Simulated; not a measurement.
Reaction (silylene formation by 1,1-elimination): `BN(C)[SiH2]C` → `BN(C)C` + `[SiH2]`

Calculated with an electronic-structure code (gas phase, PBE0-D4/def2-TZVP geometries, no zero-point term in ΔE). CCSD(T)/CBS is the MP2 limit (def2-TZVPP, def2-QZVPP) plus CCSD(T) − MP2 in def2-TZVPP, frozen cores. This one scheme is used for every species. DFT in def2-TZVPP. Each species was taken in one conformer, which may not be the lowest.

`BN(C)[SiH2]C`:

Z-matrix (Å, degrees):
```
C
N 1 1.458
H 1 1.095 2 111.1
H 1 1.095 2 111.4 3 -120.1
H 1 1.090 2 109.8 3 120.0
Si 2 1.756 1 116.3 3 57.3
B 2 1.395 1 121.6 3 -123.0
C 6 1.865 2 111.3 1 65.9
H 6 1.491 2 107.6 1 -53.3
H 6 1.481 2 108.0 1 -171.9
H 7 1.200 2 119.4 1 0.1
H 7 1.198 2 119.3 1 -179.8
H 8 1.093 6 110.1 2 -179.5
H 8 1.093 6 110.9 2 60.9
H 8 1.092 6 111.6 2 -60.0
```

`BN(C)C`:

```xyz
12

B    -1.032    1.163   -0.281
N    -0.128    0.144   -0.035
C     1.222    0.371    0.431
C    -0.436   -1.256   -0.217
H    -2.131    0.882   -0.665
H    -0.690    2.297   -0.102
H     1.391   -0.124    1.394
H     1.397    1.439    0.549
H     1.953   -0.030   -0.281
H    -0.324   -1.807    0.724
H    -1.461   -1.366   -0.568
H     0.239   -1.713   -0.950
```

`[SiH2]`:

```xyz
3

Si   -0.182   -0.056    0.686
H    -0.951    0.209   -0.604
H     1.133   -0.153   -0.081
```

```tsv
species	r2SCAN0-D4 energy (Eh)
`BN(C)[SiH2]C`	-451.30499
`BN(C)C`	-160.59220
`[SiH2]`	-290.57543
```

Question: Work out ΔE.

Answer: ΔE = (-160.59220) + (-290.57543) − (-451.30499) = 0.13736 Eh = +3.74 eV. CCSD(T)/CBS gives +3.52 eV.

Largest T1 diagnostic among the species: 0.014.

In def2-TZVPP, CCSD(T) changes the Hartree–Fock value by +0.12 eV (the triples alone add +0.04 eV) and MP2 changes it by +0.38 eV. Leaving LDA and LC-ωPBE aside and taking each functional with its dispersion term where it has one, the values, not all of them listed here, spread over 0.43 eV, from BLYP-D4 to r2SCAN0-D4. LDA lies +0.33 eV from PBE without D4.

Wall times of runs on species here (3 to 15 atoms): CCSD(T)/def2-QZVPP single point, 2.1 s on 2 threads; LC-wPBE/def2-TZVPP single point, 2.8 s on 4 threads; PBE0-D4/def2-TZVPP single point (3 runs), 0.25 to 6 s each on 2 to 4 threads; PBE0-D4/def2-TZVP relaxation (3 runs), 1.3 to 36 s each on 2 to 4 threads; MP2/def2-QZVPP single point (2 runs), 32 to 55 s each on 2 to 4 threads; CCSD(T)/def2-TZVPP single point (3 runs), 0.35 s to 13 min each on 2 to 4 threads. The processor was Arm Neoverse V2 (where recorded). Some hosts were shared, and the program was a development build.
